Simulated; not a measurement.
Q: Excited configurations of the rutherfordium ion Rf3+: one electron is placed in a higher orbital outside [Rn] 5f14. The ground configuration is [Rn] 5f14 7s1. Method: scalar-relativistic Kohn-Sham, r2SCAN, spin-unpolarised, spherical densities, finite nucleus; meta-GGA in the generalised Kohn-Sham scheme; Fermi nuclear charge, rms radius 5.95 fm (estimated from 0.836 A^(1/3) + 0.57 fm); computed with a radial shooting solver on a logarithmic mesh with Libxc functionals. Excitation = E - E(ground); binding = E(ion) - E, where the ion is the core of charge +4; n* = 4/sqrt(2 binding) in atomic units, and the quantum defect is n - n*.

| outer orbital | excitation (eV) | binding (eV) | n* | quantum defect | eigenvalue (eV) | <r> (bohr) |
|---|---|---|---|---|---|---|
| 6d | 1.009 | 30.144 | 2.687 | 3.313 | -25.108 | 2.138 |
| 6f | 17.741 | 13.412 | 4.029 | 1.971 | -11.312 | 4.490 |
| 7d | 16.163 | 14.991 | 3.811 | 3.189 | -13.071 | 4.841 |
| 7f | 22.405 | 8.748 | 4.989 | 2.011 | -7.593 | 7.829 |

Estimate the row for 7p.

A: excitation (eV) 8.531; binding (eV) 22.622; n* 3.102; quantum defect 3.898; eigenvalue (eV) -19.981; <r> (bohr) 3.500. The Delta-SCF ionisation energy is 31.153 eV (NIST Atomic Spectra Database: 31.87 eV, theoretical). Self-interaction in the functional shifts the binding energies and quantum defects, so they are the method's values and not measured ones. Spin polarisation and multiplet splitting are left out, so open shells lie too high by an amount that depends on their filling.

Beside tabulated values, note that spin-unpolarised runs miss the spin-polarisation part of the exchange energy of open shells, and scalar-relativistic runs lack spin-orbit coupling.

Run times: 7 timed runs behind this needed 0.14 to 0.17 s of wall time each (median 0.16 s), on one thread (processor not recorded).
